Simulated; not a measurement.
Born–Oppenheimer molecular dynamics of C$_{5}$H$_{7}$ClO (14 atoms, charge 0, multiplicity 1). It starts from a relaxed structure.

Computed with RKS PBE-D4/STO-3G.

```json
{
  "ensemble": "NVT, Langevin thermostat",
  "time step": "0.5 fs",
  "steps asked": "166",
  "set temperature": "200 K",
  "friction": "0.05 /fs",
  "seed": "370846"
}
```

Frames 0.5 fs apart, positions in Å, forces in eV/Å.

Velocities at 30.0 fs (Å/ps):

```
C -2.60 -5.43 -2.07
C -0.04 -4.11 -3.12
C -2.12 -1.93 -0.80
Cl 0.11 1.10 -2.10
C 0.08 -3.29 2.45
C 3.31 -3.65 3.43
O 5.99 -1.00 1.22
H -12.25 -8.60 4.01
H -13.96 -0.43 -12.57
H 19.74 -3.27 -17.95
H 16.30 3.17 -25.28
H -6.83 -14.97 28.67
H -4.43 2.28 -3.19
H 24.82 -5.67 0.98
```

```xyz
14
Properties=species:S:1:pos:R:3:forces:R:3 time_fs=30.0 energy_less_start_eV=0.167 T=183
C -0.698 -0.765 2.032 -0.33 0.08 -0.15
C 0.130 -1.066 0.740 -1.12 0.62 0.26
C -0.417 -0.253 -0.491 0.64 -0.31 1.05
Cl -2.164 -0.769 -0.918 0.52 0.20 -0.10
C 0.219 0.742 -1.074 -0.96 -1.44 0.25
C 0.798 1.683 -1.788 0.23 1.60 -0.94
O 1.605 1.524 -2.958 -0.48 -0.49 0.51
H -1.749 -1.051 1.841 -0.08 0.32 0.09
H -0.359 -1.343 2.899 0.38 -0.50 0.11
H -0.620 0.294 2.340 -0.20 0.10 -0.32
H 0.059 -2.139 0.540 -0.06 -0.67 -0.31
H 1.175 -0.832 0.947 0.77 0.36 -0.29
H 0.620 2.761 -1.566 0.40 -0.03 0.04
H 1.508 0.492 -3.085 0.29 0.17 -0.20
14
Properties=species:S:1:pos:R:3:forces:R:3 time_fs=30.5 energy_less_start_eV=0.178 T=170
C -0.699 -0.767 2.031 -0.54 0.10 -0.43
C 0.130 -1.068 0.739 -1.09 0.60 0.32
C -0.418 -0.254 -0.491 0.68 -0.30 1.08
Cl -2.164 -0.768 -0.919 0.51 0.18 -0.10
C 0.219 0.741 -1.072 -0.91 -1.36 0.18
C 0.800 1.682 -1.787 0.21 1.61 -0.95
O 1.607 1.524 -2.958 -0.48 -0.53 0.53
H -1.755 -1.054 1.842 0.09 0.41 0.10
H -0.365 -1.345 2.893 0.48 -0.61 0.32
H -0.610 0.293 2.331 -0.26 0.09 -0.28
H 0.067 -2.137 0.527 -0.10 -0.72 -0.26
H 1.174 -0.837 0.961 0.73 0.40 -0.37
H 0.618 2.761 -1.567 0.42 -0.09 0.03
H 1.520 0.489 -3.084 0.27 0.24 -0.17
14
Properties=species:S:1:pos:R:3:forces:R:3 time_fs=31.0 energy_less_start_eV=0.184 T=166
C -0.701 -0.770 2.030 -0.73 0.13 -0.66
C 0.130 -1.069 0.737 -0.95 0.51 0.40
C -0.418 -0.255 -0.492 0.70 -0.30 1.11
Cl -2.164 -0.767 -0.919 0.50 0.17 -0.10
C 0.219 0.739 -1.071 -0.82 -1.23 0.06
C 0.801 1.681 -1.787 0.17 1.50 -0.90
O 1.610 1.524 -2.956 -0.47 -0.57 0.52
H -1.764 -1.056 1.844 0.27 0.49 0.12
H -0.369 -1.349 2.887 0.54 -0.68 0.47
H -0.600 0.293 2.322 -0.31 0.02 -0.24
H 0.075 -2.138 0.513 -0.14 -0.69 -0.21
H 1.175 -0.843 0.975 0.57 0.41 -0.46
H 0.618 2.759 -1.567 0.41 -0.06 0.03
H 1.530 0.488 -3.083 0.25 0.28 -0.15
14
Properties=species:S:1:pos:R:3:forces:R:3 time_fs=31.5 energy_less_start_eV=0.190 T=164
C -0.703 -0.773 2.030 -0.89 0.18 -0.85
C 0.129 -1.071 0.735 -0.81 0.39 0.44
C -0.418 -0.256 -0.493 0.69 -0.35 1.19
Cl -2.164 -0.766 -0.920 0.49 0.16 -0.10
C 0.217 0.738 -1.068 -0.65 -0.99 -0.14
C 0.803 1.680 -1.787 0.07 1.32 -0.76
O 1.612 1.524 -2.955 -0.44 -0.59 0.50
H -1.773 -1.057 1.847 0.47 0.56 0.13
H -0.372 -1.355 2.881 0.58 -0.70 0.58
H -0.590 0.294 2.313 -0.36 -0.08 -0.19
H 0.082 -2.139 0.498 -0.17 -0.62 -0.14
H 1.179 -0.850 0.987 0.39 0.42 -0.55
H 0.622 2.757 -1.565 0.40 -0.02 0.03
H 1.540 0.487 -3.082 0.23 0.31 -0.13
14
Properties=species:S:1:pos:R:3:forces:R:3 time_fs=32.0 energy_less_start_eV=0.195 T=157
C -0.706 -0.775 2.029 -0.99 0.23 -0.95
C 0.129 -1.072 0.735 -0.67 0.23 0.41
C -0.418 -0.258 -0.494 0.66 -0.42 1.30
Cl -2.164 -0.765 -0.921 0.46 0.14 -0.10
C 0.216 0.737 -1.066 -0.46 -0.70 -0.36
C 0.805 1.679 -1.787 -0.04 1.10 -0.61
O 1.614 1.524 -2.954 -0.40 -0.59 0.46
H -1.781 -1.056 1.849 0.63 0.61 0.13
H -0.375 -1.361 2.877 0.60 -0.68 0.63
H -0.582 0.296 2.303 -0.40 -0.21 -0.15
H 0.088 -2.142 0.484 -0.20 -0.50 -0.05
H 1.181 -0.855 0.996 0.22 0.43 -0.62
H 0.627 2.755 -1.563 0.39 0.03 0.03
H 1.550 0.487 -3.082 0.20 0.32 -0.11
14
Properties=species:S:1:pos:R:3:forces:R:3 time_fs=32.5 energy_less_start_eV=0.200 T=161
C -0.708 -0.778 2.029 -0.99 0.26 -1.00
C 0.129 -1.073 0.734 -0.57 -0.04 0.33
C -0.419 -0.259 -0.496 0.66 -0.46 1.40
Cl -2.164 -0.764 -0.922 0.43 0.13 -0.11
C 0.214 0.736 -1.064 -0.30 -0.46 -0.55
C 0.806 1.679 -1.788 -0.10 0.83 -0.50
O 1.616 1.524 -2.952 -0.35 -0.53 0.43
H -1.786 -1.053 1.851 0.68 0.63 0.11
H -0.379 -1.367 2.875 0.59 -0.64 0.63
H -0.574 0.297 2.293 -0.44 -0.30 -0.10
H 0.096 -2.146 0.470 -0.23 -0.28 0.07
H 1.184 -0.860 1.004 0.09 0.44 -0.68
H 0.634 2.751 -1.562 0.35 0.16 0.05
H 1.562 0.488 -3.082 0.17 0.27 -0.10
14
Properties=species:S:1:pos:R:3:forces:R:3 time_fs=33.0 energy_less_start_eV=0.205 T=154
C -0.710 -0.780 2.028 -0.84 0.23 -0.96
C 0.129 -1.074 0.734 -0.50 -0.37 0.21
C -0.419 -0.261 -0.498 0.67 -0.51 1.51
Cl -2.163 -0.763 -0.923 0.39 0.11 -0.12
C 0.213 0.734 -1.062 -0.15 -0.23 -0.74
C 0.808 1.678 -1.788 -0.17 0.59 -0.39
O 1.618 1.524 -2.950 -0.31 -0.47 0.40
H -1.789 -1.048 1.853 0.62 0.60 0.08
H -0.382 -1.373 2.874 0.55 -0.55 0.56
H -0.566 0.296 2.284 -0.46 -0.32 -0.03
H 0.103 -2.152 0.456 -0.25 -0.01 0.19
H 1.186 -0.864 1.010 0.00 0.46 -0.72
H 0.641 2.748 -1.560 0.32 0.26 0.07
H 1.573 0.489 -3.081 0.14 0.21 -0.08
14
Properties=species:S:1:pos:R:3:forces:R:3 time_fs=33.5 energy_less_start_eV=0.210 T=168
C -0.713 -0.782 2.026 -0.59 0.16 -0.86
C 0.129 -1.075 0.734 -0.44 -0.70 0.08
C -0.420 -0.263 -0.500 0.68 -0.54 1.59
Cl -2.163 -0.761 -0.924 0.35 0.09 -0.12
C 0.212 0.732 -1.061 -0.01 -0.01 -0.90
C 0.809 1.678 -1.789 -0.24 0.39 -0.27
O 1.620 1.525 -2.949 -0.26 -0.46 0.36
H -1.791 -1.042 1.855 0.50 0.56 0.04
H -0.384 -1.379 2.875 0.49 -0.44 0.45
H -0.558 0.294 2.273 -0.50 -0.31 0.04
H 0.111 -2.159 0.444 -0.28 0.26 0.32
H 1.188 -0.867 1.014 -0.10 0.47 -0.74
H 0.648 2.747 -1.558 0.29 0.30 0.08
H 1.587 0.489 -3.081 0.10 0.22 -0.06
14
Properties=species:S:1:pos:R:3:forces:R:3 time_fs=34.0 energy_less_start_eV=0.215 T=174
C -0.717 -0.784 2.025 -0.35 0.04 -0.75
C 0.129 -1.077 0.735 -0.36 -0.96 -0.05
C -0.420 -0.266 -0.501 0.71 -0.51 1.62
Cl -2.162 -0.760 -0.926 0.32 0.07 -0.12
C 0.212 0.730 -1.060 0.10 0.16 -1.03
C 0.810 1.677 -1.790 -0.33 0.24 -0.12
O 1.622 1.525 -2.947 -0.20 -0.44 0.29
H -1.793 -1.035 1.855 0.39 0.51 0.01
H -0.385 -1.385 2.875 0.42 -0.32 0.32
H -0.550 0.290 2.264 -0.51 -0.25 0.11
H 0.119 -2.164 0.431 -0.31 0.48 0.44
H 1.191 -0.868 1.016 -0.21 0.47 -0.75
H 0.653 2.747 -1.557 0.28 0.27 0.07
H 1.601 0.489 -3.082 0.06 0.25 -0.01
14
Properties=species:S:1:pos:R:3:forces:R:3 time_fs=34.5 energy_less_start_eV=0.218 T=172
C -0.721 -0.785 2.022 -0.02 -0.12 -0.61
C 0.128 -1.078 0.735 -0.33 -1.13 -0.16
C -0.421 -0.268 -0.501 0.72 -0.49 1.63
Cl -2.162 -0.759 -0.927 0.29 0.05 -0.12
C 0.212 0.727 -1.059 0.21 0.35 -1.16
C 0.811 1.677 -1.791 -0.44 0.13 0.06
O 1.624 1.525 -2.945 -0.12 -0.43 0.20
H -1.794 -1.025 1.855 0.21 0.43 -0.03
H -0.386 -1.391 2.876 0.31 -0.18 0.16
H -0.545 0.286 2.254 -0.51 -0.15 0.18
H 0.124 -2.168 0.419 -0.32 0.61 0.54
H 1.192 -0.869 1.018 -0.28 0.47 -0.76
H 0.657 2.748 -1.554 0.28 0.20 0.04
H 1.615 0.489 -3.084 0.01 0.27 0.03
14
Properties=species:S:1:pos:R:3:forces:R:3 time_fs=35.0 energy_less_start_eV=0.223 T=151
C -0.725 -0.787 2.020 0.37 -0.25 -0.44
C 0.129 -1.080 0.735 -0.37 -1.20 -0.25
C -0.421 -0.270 -0.502 0.73 -0.48 1.66
Cl -2.162 -0.758 -0.929 0.26 0.03 -0.13
C 0.212 0.725 -1.058 0.32 0.52 -1.29
C 0.812 1.676 -1.793 -0.53 0.02 0.23
O 1.626 1.525 -2.943 -0.06 -0.42 0.13
H -1.793 -1.013 1.855 -0.05 0.31 -0.08
H -0.385 -1.393 2.879 0.20 -0.05 -0.01
H -0.544 0.282 2.244 -0.48 -0.03 0.25
H 0.128 -2.169 0.409 -0.33 0.66 0.61
H 1.192 -0.869 1.019 -0.30 0.46 -0.75
H 0.663 2.748 -1.551 0.26 0.15 0.01
H 1.628 0.489 -3.084 -0.02 0.29 0.05
14
Properties=species:S:1:pos:R:3:forces:R:3 time_fs=35.5 energy_less_start_eV=0.226 T=143
C -0.729 -0.789 2.018 0.72 -0.30 -0.29
C 0.128 -1.083 0.735 -0.41 -1.18 -0.33
C -0.421 -0.273 -0.502 0.75 -0.45 1.66
Cl -2.161 -0.757 -0.930 0.24 0.02 -0.13
C 0.213 0.722 -1.058 0.39 0.64 -1.37
C 0.812 1.675 -1.794 -0.60 -0.07 0.36
O 1.629 1.525 -2.942 -0.01 -0.42 0.08
H -1.793 -1.001 1.857 -0.32 0.18 -0.14
H -0.387 -1.394 2.881 0.11 0.03 -0.13
H -0.546 0.279 2.236 -0.43 0.06 0.29
H 0.131 -2.168 0.400 -0.33 0.62 0.66
H 1.191 -0.869 1.019 -0.31 0.46 -0.73
H 0.668 2.748 -1.549 0.25 0.11 -0.01
H 1.640 0.488 -3.083 -0.05 0.30 0.07
```

Of the whole run (83 fs, mean temperature of the second half 179 K): The mean temperature of the second half is 11 % below the set value. A run of 0.083 ps of so small a system gives no equilibrium averages. Limits of this set-up: minimal basis.

Run time: 5.9 min on 1 CPU thread of a shared host.
